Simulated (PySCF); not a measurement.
Isomers of C4H11NSi, mass 101.066 u with the commonest isotopes. Theory: PBE0-D3(BJ)/def2-SVP geometry optimisation, gas phase in PySCF. One conformer each, none proved a minimum here; rigid rotors.

Task: Order these by radius of gyration √(Σ m r²/M), smallest first.
A. `[CH3:1][NH:2][C@@H:3]1[CH2:4][CH2:5][SiH2:6]1` with C1–N2–C3–C4 178°, N2–C3–C4–C5 -83°, C3–C4–C5–Si6 -25°, C4–C5–Si6–C3 20°, N2–C3–Si6–C5 90°
B. `[SiH3:1][N:2]1[CH2:3][CH2:4][CH2:5][CH2:6]1` with Si1–N2–C3–C4 165°, N2–C3–C4–C5 37°, C3–C4–C5–C6 -38°, C4–C5–C6–N2 25°
C. `[CH3:1][NH:2][SiH2:3][CH:4]1[CH2:5][CH2:6]1` with C1–N2–Si3–C4 164°, N2–Si3–C4–C5 90°
D. `[CH3:1][NH:2][SiH:3]1[CH2:4][CH2:5][CH2:6]1` with C1–N2–Si3–C4 131°, N2–Si3–C4–C5 141°, Si3–C4–C5–C6 -24°, C4–C5–C6–Si3 24°, N2–Si3–C6–C5 -142°
E. `[NH2:1][SiH2:2][CH:3]1[CH2:4][CH2:5][CH2:6]1` with H–N1–Si2–C3 161° and -60°, N1–Si2–C3–C4 -163°, Si2–C3–C4–C5 100°, C3–C4–C5–C6 16°, C4–C5–C6–C3 -17°, Si2–C3–C6–C5 -99°

Result: A (1.756 Å), B (1.821 Å), E (1.854 Å), D (1.918 Å), C (2.062 Å).

Task: Order these by out-of-plane moment Σ m c² = (Ia + Ib − Ic)/2, smallest first.
A. `[NH2:1][SiH2:2][CH:3]1[CH2:4][CH2:5][CH2:6]1` with H–N1–Si2–C3 161° and -60°, N1–Si2–C3–C4 -163°, Si2–C3–C4–C5 100°, C3–C4–C5–C6 16°, C4–C5–C6–C3 -17°, Si2–C3–C6–C5 -99°
B. `[CH3:1][NH:2][SiH:3]1[CH2:4][CH2:5][CH2:6]1` with C1–N2–Si3–C4 131°, N2–Si3–C4–C5 141°, Si3–C4–C5–C6 -24°, C4–C5–C6–Si3 24°, N2–Si3–C6–C5 -142°
C. `[CH3:1][N:2]([CH3:3])[SiH:4]1[CH2:5][CH2:6]1` with C1–N2–Si4–C5 124°
D. `[SiH3:1][N:2]1[CH2:3][CH2:4][CH2:5][CH2:6]1` with Si1–N2–C3–C4 165°, N2–C3–C4–C5 37°, C3–C4–C5–C6 -38°, C4–C5–C6–N2 25°
E. `[CH3:1][NH:2][SiH2:3][CH:4]1[CH2:5][CH2:6]1` with C1–N2–Si3–C4 164°, N2–Si3–C4–C5 90°
F. `[CH2:1]=[N:2][Si@H:3]([CH3:4])[CH2:5][CH3:6]` with C1–N2–Si3–C4 -121°, N2–Si3–C5–C6 -58°

Result: D (11.76 u·Å²), E (15.65 u·Å²), F (17.59 u·Å²), B (18.64 u·Å²), A (26.00 u·Å²), C (26.53 u·Å²).

Task: Order these by rotational constant C, largest first.
A. `[SiH3:1][N:2]1[CH2:3][CH2:4][CH2:5][CH2:6]1` with Si1–N2–C3–C4 165°, N2–C3–C4–C5 37°, C3–C4–C5–C6 -38°, C4–C5–C6–N2 25°
B. `[CH3:1][NH:2][C@@H:3]1[CH2:4][CH2:5][SiH2:6]1` with C1–N2–C3–C4 178°, N2–C3–C4–C5 -83°, C3–C4–C5–Si6 -25°, C4–C5–Si6–C3 20°, N2–C3–Si6–C5 90°
C. `[CH3:1][N:2]([CH3:3])[SiH:4]1[CH2:5][CH2:6]1` with C1–N2–Si4–C5 124°
D. `[CH3:1][NH:2][SiH:3]1[CH2:4][CH2:5][CH2:6]1` with C1–N2–Si3–C4 131°, N2–Si3–C4–C5 141°, Si3–C4–C5–C6 -24°, C4–C5–C6–Si3 24°, N2–Si3–C6–C5 -142°
E. `[CH3:1][NH:2][SiH2:3][CH:4]1[CH2:5][CH2:6]1` with C1–N2–Si3–C4 164°, N2–Si3–C4–C5 90°

Result: B (1772 MHz), C (1632 MHz), A (1563 MHz), D (1431 MHz), E (1220 MHz).

```json
{"SMILES": "[SiH3]N1CCCC1", "point group": "C1", "Ia (u·Å²)": "79.71", "Ib (u·Å²)": "267.10", "Ic (u·Å²)": "323.28", "κ": "-0.86", "μa (D)": "1.37", "μb (D)": "0.00", "μc (D)": "0.04"}
{"SMILES": "CN(C)[SiH]1CC1", "point group": "Cs", "Ia (u·Å²)": "98.03", "Ib (u·Å²)": "264.65", "Ic (u·Å²)": "309.61", "κ": "-0.84", "μa (D)": "1.01", "μb (D)": "0.01", "μc (D)": "0.21"}
{"SMILES": "CN[SiH]1CCC1", "point group": "Cs", "Ia (u·Å²)": "67.73", "Ib (u·Å²)": "322.60", "Ic (u·Å²)": "353.05", "κ": "-0.96", "μa (D)": "0.85", "μb (D)": "0.01", "μc (D)": "0.88"}
{"SMILES": "CN[C@@H]1CC[SiH2]1", "point group": "C1", "Ia (u·Å²)": "107.32", "Ib (u·Å²)": "231.06", "Ic (u·Å²)": "285.19", "κ": "-0.72", "μa (D)": "0.64", "μb (D)": "0.87", "μc (D)": "0.34"}
{"SMILES": "C=N[Si@H](C)CC", "point group": "C1", "Ia (u·Å²)": "172.77", "Ib (u·Å²)": "211.26", "Ic (u·Å²)": "348.86", "κ": "0.28", "μa (D)": "0.02", "μb (D)": "0.04", "μc (D)": "0.65"}
{"SMILES": "CN[SiH2]C1CC1", "point group": "C1", "Ia (u·Å²)": "57.77", "Ib (u·Å²)": "387.75", "Ic (u·Å²)": "414.22", "κ": "-0.98", "μa (D)": "0.09", "μb (D)": "1.16", "μc (D)": "0.12"}
{"SMILES": "N[SiH2]C1CCC1", "point group": "C1", "Ia (u·Å²)": "86.47", "Ib (u·Å²)": "286.76", "Ic (u·Å²)": "321.23", "κ": "-0.91", "μa (D)": "0.76", "μb (D)": "0.47", "μc (D)": "0.69"}
```

Run times: 7 timed runs behind this (PBE0-D3(BJ)/def2-SVP geometry optimisation; inputs of 17 atoms) took 65 s to 3 min of wall time each (median 1.8 min), on one thread of Arm Neoverse N1 or Intel Xeon at 2.5 GHz (where recorded). Some hosts were shared, so the times are rough.
